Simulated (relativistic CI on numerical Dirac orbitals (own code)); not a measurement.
## Bk5+ (5f6) in a crystal field

Calculated by Dirac-Coulomb-Breit CI, KLI orbitals optimised for each configuration, QED by a radiative potential, valence Slater integrals scaled by 0.7, one configuration in a parametric crystal field (own radial code).

Field parameters in Wybourne normalisation; cubic f-shell fields have B⁴₄ = √(5/14) B⁴₀ and B⁶₄ = −√(7/2) B⁶₀. The field is a parameter set, without covalency.

S and J are read from ⟨S²⟩ = S(S + 1) and ⟨J²⟩ = J(J + 1) of each level; they are not fictitious spins.

D3d, B20 = 5260, B40 = -7710, B43 = 250, B60 = -1090, B63 = 840, B66 = 2010 cm⁻¹, the lowest 16 levels:

```tsv
E (cm⁻¹)	Degeneracy	Irrep	S	J
0.0	1	A1	2.10	0.19
5423	2	E	2.52	1.07
6304	1	A2	2.50	1.18
9901	2	E	2.70	2.12
9983	2	E	2.70	2.08
11493	1	A1	2.67	2.13
13188	1	A1	2.74	3.10
13318	1	A2	2.74	3.14
13400	2	E	2.72	3.21
13919	2	E	2.73	3.24
14261	1	A2	2.74	3.00
15540	2	E	2.69	4.21
15974	1	A1	2.68	3.77
16286	2	E	2.50	5.02
16361	1	A1	2.63	4.47
16432	2	E	2.56	4.78
```

Oh, B40 = -2850, B60 = -1550 cm⁻¹, the lowest 10 levels:

| E (cm⁻¹) | Degeneracy | Irrep | S | J |
| --- | --- | --- | --- | --- |
| 0.0 | 1 | A1 | 2.10 | 0.16 |
| 5760 | 3 | T1 | 2.50 | 1.06 |
| 10173 | 3 | T2 | 2.70 | 2.04 |
| 10575 | 2 | E | 2.69 | 2.06 |
| 13587 | 1 | A2 | 2.72 | 3.11 |
| 13637 | 3 | T1 | 2.75 | 3.04 |
| 13857 | 3 | T2 | 2.74 | 3.08 |
| 15933 | 2 | E | 2.73 | 4.06 |
| 16149 | 3 | T1 | 2.72 | 4.08 |
| 16511 | 1 | A1 | 2.66 | 3.97 |

The next free-ion level lies 5747 cm⁻¹ above the lowest; the ground level cannot split, and the field only mixes in higher J.

Levels of this model without a field, named by their leading LS term (the scale mimics covalency, so terms lie below those of the real free ion): 5D_0 0, 7F_1 5747, 7F_2 10328, 7F_3 13737, 7F_4 16355, 7F_0 17522, 7F_6 17888, 7F_5 18146 cm⁻¹.
